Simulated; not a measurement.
C₃₀H₃₄⁻, a nanocrystal cut from hexagonal diamond. Charge -1, multiplicity 2. Geometry PBE-D4/def2-SVP, that of the neutral singlet; atoms count from 1.

```xyz
64

C    -2.480   -1.769    0.110
C    -1.047   -2.319    0.086
C    -1.575   -1.836   -2.382
C    -0.524   -2.372   -1.396
C    -0.629   -1.344    2.424
C    -0.115   -1.424    0.954
C     1.344   -1.965    0.902
C     0.739   -1.511   -1.510
C     1.851   -2.020   -0.585
C     2.271   -1.065    1.732
C     3.098   -1.144   -0.786
C    -2.474   -0.354   -0.486
C    -1.953   -0.405   -1.968
C    -2.063    0.632    1.850
C    -0.972    0.108    2.799
C    -1.573    0.584    0.370
C    -0.118    0.013    0.341
C    -0.710    0.485   -2.090
C     0.401   -0.045   -1.156
C     0.287    0.980    2.652
C     0.816    0.937    1.186
C     2.255    0.346    1.129
C     1.665    0.837   -1.279
C     2.763    0.293   -0.358
C    -1.542    2.010   -0.253
C    -1.027    1.944   -1.737
C    -0.629    2.927    0.572
C     0.796    2.356    0.545
C     0.246    2.784   -1.928
C     1.313    2.290   -0.938
H    -3.164   -2.430   -0.457
H    -2.881   -1.760    1.142
H    -1.033   -3.342    0.522
H    -2.466   -2.494   -2.419
H    -1.153   -1.828   -3.409
H    -0.264   -3.419   -1.660
H    -1.521   -1.987    2.563
H     0.130   -1.743    3.127
H     1.338   -2.991    1.332
H     1.103   -1.540   -2.563
H     2.085   -3.071   -0.857
H     1.953   -1.044    2.792
H     3.301   -1.473    1.750
H     3.966   -1.542   -0.223
H     3.393   -1.155   -1.857
H    -3.505    0.062   -0.467
H    -2.737   -0.013   -2.650
H    -2.988    0.033    1.976
H    -2.344    1.666    2.136
H    -1.336    0.148    3.847
H    -0.335    0.440   -3.138
H     1.067    0.633    3.361
H     0.059    2.022    2.957
H     2.916    1.013    1.725
H     2.021    0.789   -2.334
H     3.664    0.935   -0.464
H    -2.581    2.406   -0.237
H    -1.822    2.309   -2.421
H    -0.997    3.019    1.611
H    -0.645    3.960    0.170
H     1.469    3.006    1.146
H     0.619    2.665   -2.968
H     0.041    3.864   -1.794
H     2.230    2.909   -1.038
```

Single mean-field runs in def2-SVP are fitted with def2-universal-jkfit. The highest occupied level of the charge -1 doublet lies above zero (up to 3.25 eV). By energy differences it is unbound by 2.11 eV (vertical, against the charge 0 singlet, at PBE0-D4/def2-SVP) and held by the finite basis.

Q: Estimate the Mulliken populations of the heavy atoms from the PBE0/def2-SVP orbitals of the program.

A: 
| atom | charge (e) | spin (α − β) |
| --- | --- | --- |
| C1 | 0.20 | -0.02 |
| C2 | -0.02 | -0.01 |
| C3 | 0.22 | -0.03 |
| C4 | -0.04 | -0.01 |
| C5 | 0.18 | -0.02 |
| C6 | -0.22 | 0.00 |
| C7 | -0.02 | -0.01 |
| C8 | 0.08 | -0.02 |
| C9 | -0.04 | -0.01 |
| C10 | 0.20 | -0.02 |
| C11 | 0.22 | -0.03 |
| C12 | -0.02 | -0.01 |
| C13 | -0.04 | -0.01 |
| C14 | 0.18 | -0.02 |
| C15 | -0.17 | 0.00 |
| C16 | -0.22 | 0.00 |
| C17 | -0.12 | 0.00 |
| C18 | 0.08 | -0.02 |
| C19 | -0.32 | 0.00 |
| C20 | 0.18 | -0.02 |
| C21 | -0.22 | 0.00 |
| C22 | -0.02 | -0.01 |
| C23 | 0.08 | -0.02 |
| C24 | -0.04 | -0.01 |
| C25 | -0.02 | -0.01 |
| C26 | -0.04 | -0.01 |
| C27 | 0.20 | -0.02 |
| C28 | -0.02 | -0.01 |
| C29 | 0.22 | -0.03 |
| C30 | -0.04 | -0.01 |
Mulliken values depend strongly on the basis.

Q: Where does the spin sit?

A: Summed by element: C -0.33, H 1.33, of 1 unpaired in all. Largest on single atoms: H56 0.07, H64 0.07, H41 0.07.

Q: And the Mayer bond orders between heavy atoms (over 0.3, the first 40 of 43)?

A: C1–C2 1.08 (1.54 Å); C1–C12 1.08 (1.54 Å); C2–C4 0.97 (1.57 Å); C2–C6 1.01 (1.56 Å); C3–C4 1.10 (1.54 Å); C3–C13 1.10 (1.54 Å); C4–C8 1.04 (1.53 Å); C5–C6 1.00 (1.56 Å); C5–C15 1.07 (1.54 Å); C6–C7 1.01 (1.56 Å); C6–C17 0.96 (1.56 Å); C7–C9 0.97 (1.57 Å); C7–C10 1.08 (1.54 Å); C8–C9 1.04 (1.53 Å); C8–C19 1.01 (1.55 Å); C9–C11 1.10 (1.54 Å); C10–C22 1.08 (1.54 Å); C11–C24 1.10 (1.54 Å); C12–C13 0.97 (1.57 Å); C12–C16 1.01 (1.56 Å); C13–C18 1.04 (1.53 Å); C14–C15 1.07 (1.54 Å); C14–C16 1.00 (1.56 Å); C15–C20 1.07 (1.54 Å); C16–C17 0.96 (1.56 Å); C16–C25 1.01 (1.56 Å); C17–C19 0.81 (1.59 Å); C17–C21 0.96 (1.56 Å); C18–C19 1.01 (1.55 Å); C18–C26 1.04 (1.53 Å); C19–C23 1.01 (1.55 Å); C20–C21 1.00 (1.56 Å); C21–C22 1.01 (1.56 Å); C21–C28 1.01 (1.56 Å); C22–C24 0.97 (1.57 Å); C23–C24 1.04 (1.53 Å); C23–C30 1.04 (1.53 Å); C25–C26 0.97 (1.57 Å); C25–C27 1.08 (1.54 Å); C26–C29 1.10 (1.54 Å).
